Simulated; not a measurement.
Mulliken charges of `C[N][SiH2]F` radical from ωB97M-V/def2-TZVPP (PBE0-D4/def2-TZVP geometry).

| atom | x (Å) | y (Å) | z (Å) | charge (e) |
| --- | --- | --- | --- | --- |
| C1 | -0.122 | 1.358 | -0.362 | -0.228 |
| N2 | -0.727 | 0.216 | 0.223 | -0.300 |
| Si3 | 0.073 | -1.299 | 0.392 | 0.565 |
| F4 | -0.906 | -2.310 | 1.135 | -0.309 |
| H5 | -0.651 | 2.276 | -0.087 | 0.127 |
| H6 | 0.950 | 1.477 | -0.147 | 0.113 |
| H7 | -0.201 | 1.268 | -1.459 | 0.134 |
| H8 | 1.292 | -1.159 | 1.230 | -0.051 |
| H9 | 0.381 | -1.873 | -0.943 | -0.051 |

Question: By hand: the dipole of these point charges (1 e Å = 4.8032 D).

Answer: Σ q r = (0.480, 0.386, -0.351) e Å, of length 0.709 e Å = 3.41 D.

Question: How does the dipole of the full density compare? (Estimate.)

Answer: Computed: (0.369, 0.331, -0.279) e Å, 2.73 D; the point charges give 1.25 times that, at 3° from its direction.

Point charges leave out the atoms' own dipoles, such as those of lone pairs, and Mulliken's split depends on the basis, so the two needn't agree.

Wall times of runs on this molecule (9 atoms): PBE0-D4/def2-TZVPP single point, 4 s; B97M-V/def2-TZVPP single point, 11 s; PBE0-D4/def2-TZVP relaxation, 30 s; PBE0-D4/def2-TZVP vibrational analysis, 72 s. They ran on 4 threads of Arm Neoverse V2. The hosts were shared, so the times are rough. The program was a development build.
